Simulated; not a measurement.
Ionisation ladder of curium, from Cm to Cm21+. Each ion is in the ground configuration listed by NIST, and IE = E(next ion) - E(this ion). Calculated with a radial shooting solver on a logarithmic mesh with Libxc functionals: Dirac Kohn-Sham, BLYP, spin-unpolarised, spherical densities, finite nucleus; open shells fill j = l - 1/2 first; Fermi nuclear charge, rms radius 5.8153 fm.

species,configuration,"IE, Delta-SCF (eV)",<r> HOMO (bohr),"IE, NIST (eV)",kind,error (eV)
Cm,[Rn] 5f7 6d1 7s2,5.404,3.10,5.992,exp.,-0.588
Cm+,[Rn] 5f7 7s2,11.196,3.49,12.4,semi-emp.,-1.204
Cm2+,[Rn] 5f8,22.349,1.31,20.1,semi-emp.,+2.249
Cm3+,[Rn] 5f7,36.806,1.23,37.7,semi-emp.,-0.894
Cm4+,[Rn] 5f6,54.337,1.14,51,theory,+3.337
Cm5+,[Rn] 5f5,71.671,1.10,69,theory,+2.571
Cm6+,[Rn] 5f4,103.14,1.06,97,theory,+6.1
Cm7+,[Hg] 5f5 6p4,108.36,1.06,112,theory,-3.6
Cm8+,[Hg] 5f5 6p3,122.80,1.05,128,theory,-5.2
Cm9+,[Hg] 5f5 6p2,135.52,1.03,144,theory,-8.5
Cm10+,[Hg] 5f4 6p2,156.41,1.01,167,theory,-10.6
Cm11+,[Hg] 5f3 6p2,178.11,0.982,190,theory,-11.9
Cm12+,[Hg] 5f2 6p2,200.58,0.959,213,theory,-12.4
Cm13+,[Hg] 5f1 6p2,231.03,0.939,235,theory,-4.0
Cm14+,[Hg] 5f1 6p1,249.22,0.927,253,theory,-3.8
Cm15+,[Hg] 5f1,264.82,0.916,272,theory,-7.2
Cm16+,[Hg],316.74,1.15,311,theory,+5.7
Cm17+,[Xe] 4f14 5d10 6s1,336.75,1.13,332,theory,+4.7
Cm18+,[Xe] 4f14 5d10,460.57,0.763,460,theory,+0.6
Cm19+,[Xe] 4f14 5d9,490.02,0.755,489,theory,+1.0
Cm20+,[Xe] 4f14 5d8,519.89,0.748,518,theory,+1.9
Cm21+,[Xe] 4f14 5d7,550.17,0.740,550,theory,+0.2

Reference values: NIST Atomic Spectra Database (exp. = measured, semi-emp. = semi-empirical, theory = theoretical value adopted there). Errors are taken from the NIST values before rounding. The ionisation energy per charge of the ion left behind rises most, in proportion, at Cm2+ ([Rn] 5f8), from 5.598 to 7.450 eV. Against the entries that are not theoretical the mean signed error is -2.7 % and the largest +11.2 %. Spin polarisation and multiplet splitting are left out, so open shells lie too high by an amount that depends on their filling.

Beside tabulated values, note that spin-unpolarised runs miss the spin-polarisation part of the exchange energy of open shells.

Cost: 23 timed runs behind this needed 0.21 to 0.29 s of wall time each (median 0.24 s), on one thread (processor not recorded).
